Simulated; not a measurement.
Reactions of C2H9InSi (`[CH3][InH][CH2][SiH3]`).

Program: an electronic-structure code. Geometries: PBE0-D4/def2-TZVP. ΔE: electronic, gas phase. CBS: MP2 limit from def2 TZ/QZ plus the TZ coupled-cluster correction, frozen cores. This one scheme is used for every species. DFT in def2-TZVPP. Elements past krypton have def2 core potentials. For Br, Ge, In outer-core shells are correlated without core-valence functions, which leaves a few kJ/mol of doubt a bond. Scalar relativity is left out up to krypton. Each species was taken in one conformer, which may not be the lowest. Close contacts that the SMILES don't draw, and that count in the energies: Br···In 3.07 Å in `[CH3][InH][CH2]Br`.

```tsv
reaction	B2PLYP (kJ/mol)	CCSD(T)/CBS(def2) (kJ/mol)
`[CH3][InH][CH2][SiH3]` + `OBN[SiH3]` → `OBN([SiH3])[SiH3]` + `[CH3][InH][CH3]`	-36	-35
`[CH3][InH][CH2][SiH3]` + `O[SiH3]` → `[CH3][InH][O][SiH3]` + `C[SiH3]`	-83	-78
`[CH3][InH][CH2][SiH3]` + `OBS` → `OBS[SiH3]` + `[CH3][InH][CH3]`	-40	-37
`[CH3][InH][CH2][SiH3]` + `N[SiH2]F` → `F[SiH2]NC[SiH3]` + `[CH3][InH2]`	95	102
`[CH3][InH][CH2][SiH3]` + H₂ → `[CH3][InH][CH3]` + SiH₄	-18	-6
`[CH3][InH][CH2][SiH3]` + `NN[SiH3]` → `NN([SiH3])[SiH3]` + `[CH3][InH][CH3]`	-44	-41
`[CH3][InH][CH2][SiH3]` + HBr → `[CH3][InH][CH2]Br` + SiH₄	57	59
`[CH3][InH][CH2][SiH3]` + `OB(O)[SiH3]` → `OB([SiH3])O[SiH3]` + `[CH3][InH][CH3]`	-92	-85
`[CH3][InH][CH2][SiH3]` + `[CH3][Ge]([OH])([OH])[Cl]` → `C[O][Ge]([CH3])([OH])[Cl]` + `[SiH3][CH2][InH2]`	77	83
`[CH3][InH][CH2][SiH3]` + `OC(F)(F)[SiH3]` → `C[SiH2]C(O)(F)F` + `[SiH3][CH2][InH2]`	-22	-20
```

Largest T1 diagnostic: 0.014, for `[CH3][InH][O][SiH3]`.

Wall times of runs on species here (2 to 13 atoms): PBE0-D4/def2-TZVPP single point (25 runs), 0.05 to 7.5 s each on 2 to 4 threads, plus one NVIDIA H100 GPU for one of the runs; PBE0-D4/def2-TZVP vibrational analysis (17 runs), 0.15 s to 3.3 min each on 2 to 4 threads, plus one NVIDIA H100 GPU for one of the runs. They ran on various AMD EPYC, Arm Neoverse and Intel Xeon processors (where recorded). Some hosts and some GPUs were shared, and the program was a development build.
